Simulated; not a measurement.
Values are calculated unless marked as measured or tabulated.
Correlation energies from several functionals, in hartree. Species: Bk4+ [Rn] 5f7; Cu19+ [Ne]. Level of theory: non-relativistic Kohn-Sham, exchange-only LDA, spin-polarised, spherical densities, point nucleus (a radial shooting solver on a logarithmic mesh with Libxc functionals). Every spin shell is full or empty, so the densities are truly spherical. Functionals are evaluated on that one density, not self-consistently.

| functional | Bk4+ | Cu19+ |
|---|---|---|
| PW92 | -10.083 | -1.1275 |
| PZ | -10.087 | -1.1291 |
| Wigner | -4.9888 | -0.55240 |
| Chachiyo | -9.9732 | -1.1170 |
| PBE | -6.0042 | -0.43057 |
| LYP | -5.1595 | -0.47496 |
| P86 | -6.7287 | -0.59932 |
| PW91 | -6.4353 | -0.50586 |
| OP (B88) | -5.0859 | -0.49285 |
| TPSS | -6.0013 | -0.43436 |
| SCAN | -6.0564 | -0.41941 |
| B95 | -7.5366 | -0.61274 |
| Tao-Mo | -5.8908 | -0.39516 |

Of two timed runs behind this, the shorter needed 0.13 s of wall time and the longer 0.45 s, on one thread (processor not recorded).
